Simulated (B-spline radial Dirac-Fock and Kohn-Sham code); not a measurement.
## Fm⁵⁺: input and output of one calculation

ΔSCF core binding energies without Breit or QED terms, calculated with a radial finite-basis atomic code. Keys: rel is the Hamiltonian (dirac, or spin-free x2c and nr, where L3 and M5 stand for the whole 2p and 3d shells), method is hf or an exchange,correlation pair (spin-unpolarised, also for the hole states), nuc the nuclear model, radius_factor scales its radius, rmax is the box in bohr, h the logarithmic mesh step, order the B-spline order, points the quadrature points per cell, c_factor scales the speed of light, and damp, ndamp, maxit and tol steer the iteration. The run stops when the commutator error falls below 10·tol·max(1, Z/10), or the numerical noise floor, and the energy has settled to about 1e-8 Ha; the virial ratio is −V/T.

Input (task.json):

```json
{"items": [{"Z": 100, "q": 5, "cfg": [[1, 0, 2], [2, 0, 2], [2, 1, 6], [3, 0, 2], [3, 1, 6], [3, 2, 10], [4, 0, 2], [4, 1, 6], [4, 2, 10], [4, 3, 14], [5, 0, 2], [5, 1, 6], [5, 2, 10], [5, 3, 9], [6, 0, 2], [6, 1, 6]], "A": 257, "rrms": 5.8852, "do": "settings", "holes": ["K", "L3", "M5"],
  "settings": [{"rel": "dirac", "method": "hf", "nuc": "fermi", "radius_factor": 1.2, "rmax": 45.0, "h": 0.3, "order": 8, "points": 10, "c_factor": 1.0, "maxit": 60, "damp": 0.5, "ndamp": 3, "tol": 1e-08}]}]}
```

Command: `python xray2_run.py task.json out`

Ground-state iterations:

```
iter   energy (Ha)        error
   1   -34817.09864612  5.26e+00
   2   -34838.00160714  8.25e-01
   3   -34846.38254727  2.36e-01
   4   -34847.00312900  9.22e-02
   5   -34847.06789821  2.72e-02
   6   -34847.07571861  8.63e-03
   7   -34847.07670468  1.28e-03
   8   -34847.07673179  3.79e-04
   9   -34847.07673341  1.28e-05
  10   -34847.07673341  1.94e-06
  11   -34847.07673341  5.84e-08
```

The ground state converged in 11 iterations, with total energy -34847.07673 Ha, virial ratio 1.77896 and highest orbital energy -77.45 eV. ΔSCF binding energies: K (1s) 142868.1 eV, L3 (2p3/2) 21022.5 eV, M5 (3d5/2) 4581.3 eV.
